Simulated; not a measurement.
Reactions of `[SeH][SeH]`.

Gas-phase electronic energies from the program, PBE0-D4/def2-TZVP geometries. CCSD(T)/CBS is the MP2 limit (def2-TZVPP, def2-QZVPP) plus CCSD(T) − MP2 in def2-TZVPP, frozen cores. This one scheme is used for every species. DFT in def2-TZVPP. For Br, Ge, Se outer-core shells are correlated without core-valence functions, which leaves a few kJ/mol of doubt a bond. Scalar relativity is left out up to krypton. Each species was taken in one conformer, which may not be the lowest.

```json
{"reaction": "`[SeH][SeH]` + `C[SiH2]F` → `C[SiH](F)[SeH]` + H₂Se", "CCSD/CBS(def2) (kJ/mol)": "-72", "HF/CBS(def2) (kJ/mol)": "-59", "B2PLYP (kJ/mol)": "-64"}
{"reaction": "`[SeH][SeH]` + `CC1=NCO1` → `[SeH]C1=NCO1` + `C[SeH]`", "CCSD/CBS(def2) (kJ/mol)": "80", "HF/CBS(def2) (kJ/mol)": "94", "B2PLYP (kJ/mol)": "77"}
{"reaction": "`[SeH][SeH]` + `C#[C][Ge]([Cl])([Cl])[Cl]` → `[Cl][Ge]([Cl])([Cl])[SeH]` + `C#C[SeH]`", "CCSD/CBS(def2) (kJ/mol)": "-4", "HF/CBS(def2) (kJ/mol)": "8", "B2PLYP (kJ/mol)": "-5"}
{"reaction": "`[SeH][SeH]` + `[SiH3]Br` → `[SeH][SiH2]Br` + H₂Se", "CCSD/CBS(def2) (kJ/mol)": "-66", "HF/CBS(def2) (kJ/mol)": "-53", "B2PLYP (kJ/mol)": "-58"}
{"reaction": "`[SeH][SeH]` + `C#[C][Ge]([F])([F])[O]C` → `C[O][Ge]([F])([F])[SeH]` + `C#C[SeH]`", "CCSD/CBS(def2) (kJ/mol)": "2", "HF/CBS(def2) (kJ/mol)": "13", "B2PLYP (kJ/mol)": "-1"}
{"reaction": "`[SeH][SeH]` + `N=CCl` → `N=C(Cl)[SeH]` + H₂Se", "CCSD/CBS(def2) (kJ/mol)": "39", "HF/CBS(def2) (kJ/mol)": "57", "B2PLYP (kJ/mol)": "37"}
{"reaction": "`[SeH][SeH]` + PH₃ → `P[SeH]` + H₂Se", "CCSD/CBS(def2) (kJ/mol)": "-17", "HF/CBS(def2) (kJ/mol)": "-12", "B2PLYP (kJ/mol)": "-13"}
{"reaction": "`[SeH][SeH]` + `C=C(F)[SiH3]` → `C=C(F)[SiH2][SeH]` + H₂Se", "CCSD/CBS(def2) (kJ/mol)": "-66", "HF/CBS(def2) (kJ/mol)": "-55", "B2PLYP (kJ/mol)": "-58"}
{"reaction": "`[SeH][SeH]` + dimethylamine → `CNC[SeH]` + H₂Se", "CCSD/CBS(def2) (kJ/mol)": "43", "HF/CBS(def2) (kJ/mol)": "53", "B2PLYP (kJ/mol)": "47"}
{"reaction": "`[SeH][SeH]` + `C=C[SiH3]` → `C=C([SiH3])[SeH]` + H₂Se", "CCSD/CBS(def2) (kJ/mol)": "33", "HF/CBS(def2) (kJ/mol)": "50", "B2PLYP (kJ/mol)": "36"}
```

Question: Give the CCSD(T)/CBS values in the same order. (An estimate is asked.)

Answer: the program gave: -73, 76, -5, -66, 0, 35, -17, -66, 41, 30 kJ/mol.

Largest T1 diagnostic: 0.014, for `CC1=NCO1`.

Wall times of runs on species here (3 to 11 atoms): PBE0-D4/def2-TZVPP single point (24 runs), 0.56 to 20 s each on 2 to 4 threads, plus one NVIDIA H100 GPU for 2 of the runs; MP2/def2-QZVPP single point (20 runs), 4.3 to 36 s each on 2 to 4 threads, plus one NVIDIA H100 GPU for 3 of the runs; CCSD(T)/def2-TZVPP single point (24 runs), 1 s to 4.4 min each on 2 to 4 threads, plus one NVIDIA H100 GPU for 4 of the runs; PBE0-D4/def2-TZVP vibrational analysis (19 runs), 4.5 s to 2.7 min each on 2 to 4 threads, plus one NVIDIA H100 GPU for 2 of the runs. They ran on various AMD EPYC, Arm Neoverse and Intel Xeon processors (where recorded). Some hosts and some GPUs were shared, so the times are rough. The program was a development build.
